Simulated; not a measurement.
Results of a calculation; reference values are marked as such.
All-electron atom: Cf4+ in [Rn] 5f8. Level of theory: Dirac Kohn-Sham, PBE, spin-unpolarised, spherical densities, point nucleus; open shells are shared between the two j in proportion to 2j + 1 (a radial shooting solver on a logarithmic mesh with Libxc functionals).

Unscreened Slater integrals over Kohn-Sham orbitals (eV). Large and small components are both included.

integral,value
"F0(5f7/2,5f7/2)",22.542
"F2(5f7/2,5f7/2)",11.274
"F4(5f7/2,5f7/2)",7.3847
"F6(5f7/2,5f7/2)",5.4300
"F0(5f7/2,5f5/2)",22.806
"F2(5f7/2,5f5/2)",11.407
"F4(5f7/2,5f5/2)",7.4747
"G2(5f7/2,5f5/2)",11.390
"G4(5f7/2,5f5/2)",7.4652
"G6(5f7/2,5f5/2)",5.4909
"F0(5f7/2,6p3/2)",17.336
"F2(5f7/2,6p3/2)",7.4901
"G2(5f7/2,6p3/2)",4.5492
"G4(5f7/2,6p3/2)",3.4335
"F0(5f7/2,6p1/2)",19.227
"G4(5f7/2,6p1/2)",4.7427
"F0(5f5/2,5f5/2)",23.079
"F2(5f5/2,5f5/2)",11.553
"F4(5f5/2,5f5/2)",7.5754
"F0(5f5/2,6p3/2)",17.438
"F2(5f5/2,6p3/2)",7.4131
"G2(5f5/2,6p3/2)",4.3533
"G4(5f5/2,6p3/2)",3.3086
"F0(5f5/2,6p1/2)",19.371
"G2(5f5/2,6p1/2)",6.2974
"F0(6p3/2,6p3/2)",15.172
"F2(6p3/2,6p3/2)",8.3542
"F0(6p3/2,6p1/2)",16.168
"G2(6p3/2,6p1/2)",8.2223
"F0(6p1/2,6p1/2)",17.509

The calculation behind this took 0.21 s (wall time) on one thread (processor not recorded).
